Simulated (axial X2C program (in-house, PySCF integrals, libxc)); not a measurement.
## Which molecule has these constants?

Calculated with an in-house relativistic program for diatomic molecules, spin-free (one-electron X2C) or two-component (2c: spin–orbit coupling with atomic mean-field Coulomb and Gaunt terms, which also bring small scalar terms), in Dyall basis sets with cores contracted in-house; open shells are unrestricted.

A two-component CCSD(T) calculation in a Dyall 3-zeta basis gave Re = 1.937 Å, ωe = 574.1 cm⁻¹, De = 1.57 eV, Ω = 0.

**Question.** Which molecule is it?
A. BeBr⁻
B. BeCl⁻
C. BeI⁻
D. BeF⁻
E. BeAt⁻

**Answer.** B. The others have BeAt⁻ 2.631 Å and 251.7 cm⁻¹ (Ω = 0); BeI⁻ 2.476 Å and 297.2 cm⁻¹ (Ω = 0); BeF⁻ 1.419 Å and 1051.4 cm⁻¹ (Ω = 0); BeBr⁻ 2.134 Å and 440.7 cm⁻¹ (Ω = 0).

Frozen shells (counts by l): BeCl⁻ Cl 2s1p, Be 1s, 10 electrons correlated; BeAt⁻ At 5s4p3d1f, Be 1s, 10 electrons correlated; BeI⁻ I 4s3p2d, Be 1s, 10 electrons correlated; BeF⁻ F 1s, Be 1s, 10 electrons correlated; BeBr⁻ Br 3s2p1d, Be 1s, 10 electrons correlated. Coupled cluster in natural virtuals with an MP2 remainder. Where the outer core of a metal is frozen, bonds come out longer and ionisation energies lower.

Each entry is the lowest single determinant of a limited PBE0 search at one distance. De goes to single-determinant-based atoms at the same level (for ions the charge split of lowest energy) and is withheld (n/a) where an atom does not fit its ground term or J level. Main or longest-lived isotopes.

Run times: 5 timed runs behind this (inputs of 2 atoms) needed 15 to 53 s of wall time each (median 22 s), on one thread of Arm Neoverse V1 or Arm Neoverse V2. The hosts were shared, so the times are rough.
